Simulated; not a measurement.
Results of a calculation; reference values are marked as such.
All-electron atom: Pd4+ in [Kr] 4d5 5d1 (not the ground configuration). Level of theory: scalar-relativistic Kohn-Sham, BLYP, spin-unpolarised, spherical densities, finite nucleus; Fermi nuclear charge, rms radius 4.5318 fm (a radial shooting solver on a logarithmic mesh with Libxc functionals).

Normalised radial functions P(r) = r R(r), r in bohr:

```
   r/bohr * 4d (the largest magnitude, 0.988, reaches the edge; | marks zero)
 0.003472                             *
 0.004009                             *
  0.00463                             *
 0.005348                             *
 0.006225                             *
  0.00719                             *
 0.008303                             *
 0.009589                             *
  0.01107                             *
  0.01279                             *
  0.01477                             *
  0.01706                             *
  0.01986                             *
  0.02293                             *
  0.02649                             *
  0.03059                             *
  0.03533                             |*
   0.0408                             |*
  0.04712                             |*
  0.05441                             | *
  0.06335                             |  *
  0.07316                             |   *
  0.08449                             |    *
  0.09758                             |     *
   0.1127                             |       *
   0.1301                             |        *
   0.1503                             |          *
   0.1736                             |            *
   0.2021                             |             *
   0.2334                             |             *
   0.2695                             |            *
   0.3113                             |          *
   0.3595                             |       *
   0.4151                             |  *
   0.4794                          *  |
   0.5537                   *         |
   0.6446             *               |
   0.7444       *                     |
   0.8597    *                        |
   0.9929  *                          |
    1.147   *                         |
    1.324     *                       |
    1.529         *                   |
    1.766             *               |
    2.056                  *          |
    2.375                      *      |
    2.743                         *   |
    3.167                           * |
    3.658                            *|
    4.224                             *
    4.879                             *
    5.634                             *
    6.559                             *
    7.575                             *
    8.748                             *
     10.1                             *
```

4d: eigenvalue -64.611 eV, 1 radial node at r = 0.444 bohr, <r> = 1.21 bohr, 90 % of the charge inside 1.85 bohr.

Run time: the run behind this took 0.13 s on one thread (processor not recorded).
